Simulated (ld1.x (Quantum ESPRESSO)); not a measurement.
Building the PAW potential for berkelium (Bk) (PW91, scalar-relativistic).

Bk (Z = 97), PAW, made with ld1.x (Quantum ESPRESSO) 7.5 (PW91, scalar-relativistic). Core [Xe] 4f14 5d10, reference 5f8 6s2 6p6 6d1 7s2 7p0. Waves: 6s (bound): rcut 2.00, rcutus 2.50 bohr; 7s (bound): rcut 2.00, rcutus 2.50 bohr; 6p (bound): rcut 2.15, rcutus 2.30 bohr; 7p (bound, empty): rcut 2.15, rcutus 2.30 bohr; 6d (bound): rcut 2.15, rcutus 2.40 bohr; 6d channel at 2 Ry: rcut 2.15, rcutus 2.40 bohr; 5f (bound): rcut 0.90, rcutus 1.15 bohr; 5f channel at -0.15 Ry: rcut 0.90, rcutus 1.15 bohr. Local part: all-electron potential smoothed inside 1.40 bohr (lloc = -1). Core correction: a·sin(br)/r model core, default radius (core density twice the valence density). Augmentation charge: PSQ, inside the norm-conserving radii.

All-electron outer shells of the reference configuration (PW91, scalar-relativistic, ld1.x):

```
shell  level (eV)  outermost node (bohr)  outermost maximum (bohr)
   5p     -257.61                   0.37                      0.64
   5d     -126.42                   0.39                      0.71
   6s      -58.14                   0.70                      1.21
   6p      -26.58                   0.80                      1.46
   5f       -7.61                   0.39                      0.89
   7s       -4.65                   1.57                      3.20
   6d       -1.96                   0.96                      2.23
   7p       -1.15                   2.03                      4.77
```

**Question.** Is a potential produced?

**Answer.** No. ld1.x (Quantum ESPRESSO) 7.5 stopped with "find_q: problem finding q": no Bessel wave vectors were found for the pseudised augmentation function at its matching radius.

The run behind this lasted 0.29 s of wall time on one thread (processor not recorded).
